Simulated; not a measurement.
Someone proposes this structure and relaxes it. [TiI3]+ (intended: SMILES [I][Ti+]([I])[I]), all coordinates scaled by 0.88.

```xyz
4

Ti    -0.3001     0.3251     0.6273
I     -1.5502    -1.3678    -0.3507
I      0.0830     1.7338    -1.1761
I      1.7673    -0.6911     0.8995
```
Charge +1, spin multiplicity 1.

The numbers are results of B3LYP (VWN5)/def2-TZVP with def2 ECPs, restricted as run, not measurements.

After 5 energy evaluations the energy has fallen by 23.5 kcal/mol and the intended bonds are there. The end point (C3v): minimum.

Final geometry:
```xyz
4

Ti    -0.1897     0.2045     0.3931
I     -1.8426    -1.5255    -0.2926
I      0.0461     2.0616    -1.2473
I      1.9861    -0.7406     1.1467
```

Bonds are judged by distance (1.2 times the sum of covalent radii, 1.32 for bridging hydrogen, 1.5 where pieces are held stiffly; atoms across a flat four-ring of two O, N, S or halogen bridges, and doubly bridged s-block atoms, are not joined).
